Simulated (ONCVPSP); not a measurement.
PBE ONCV dataset for lanthanum (La), scalar-relativistic all-electron reference.

| Property | Result |
| --- | --- |
| Element | lanthanum (La) |
| Generator | ONCVPSP 4.0.1 |
| Type | optimised norm-conserving Vanderbilt (ONCV) |
| Functional | PBE |
| Relativity | scalar-relativistic |
| Frozen core | [Kr] 4d10 |
| Valence charge | 11 |
| Reference configuration | 5s2 5p6 5d1.5 6s1.5 |
| Partial waves | 5s+6s: rc 2.20 bohr, ncon 4, nbas 8, qcut 5.6 1/bohr, 3 projectors, debl 1.7 Ha; 5p: rc 2.15 bohr, ncon 4, nbas 8, qcut 5.6 1/bohr, 2 projectors, debl 0.9 Ha; 5d: rc 2.45 bohr, ncon 4, nbas 8, qcut 3.6 1/bohr, 1 projector; f scattering state at 0.03 Ha: rc 2.65 bohr, ncon 4, nbas 7, qcut 4 1/bohr, 2 projectors, debl 2 Ha |
| Local potential | polynomial inside 1.80 bohr (lpopt 5, dvloc0 1 Ha) |
| Core correction | Teter function, fcfact 3.25, rcfact 1.05 |

In the f channel the program set the typed energies aside and used -0.129, 1.871 Ha.

All-electron outer shells of the reference configuration (PBE, scalar-relativistic, ld1.x):

```json
{"shell": "5s", "level (eV)": "-38.09", "outermost node (bohr)": "0.77", "outermost maximum (bohr)": "1.41"}
{"shell": "5p", "level (eV)": "-21.63", "outermost node (bohr)": "0.83", "outermost maximum (bohr)": "1.58"}
{"shell": "6s", "level (eV)": "-3.39", "outermost node (bohr)": "1.87", "outermost maximum (bohr)": "3.88"}
{"shell": "5d", "level (eV)": "-2.59", "outermost node (bohr)": "0.95", "outermost maximum (bohr)": "2.24"}
```

Calculated quality:

| Quantity | Value |
| --- | --- |
| Cutoffs needed | 11 Ha and 14 Ha (the cutoffs (Ha) at which the residual kinetic energy of the hardest occupied pseudo-wave falls to 1 and 0.1 mHa per electron) The cutoffs count occupied waves only; projector 2 of the f channel, the hardest unoccupied one, needs 39 Ha at the loose tolerance. |
| Ghost test | no bound ghost flagged; GHOST(+) flagged for s at 187.3 eV |
| Largest excitation error | +1.3 meV (all-electron minus pseudo) for 5s2 5p6 5d1 6s0 6p2, out of 4 test configurations |
| rms error of d²Exc/dni dnj | 2.29 mHa without and 1.28 mHa with the model core |

Generation and tests took about 5.4 s on one core of a shared server CPU.
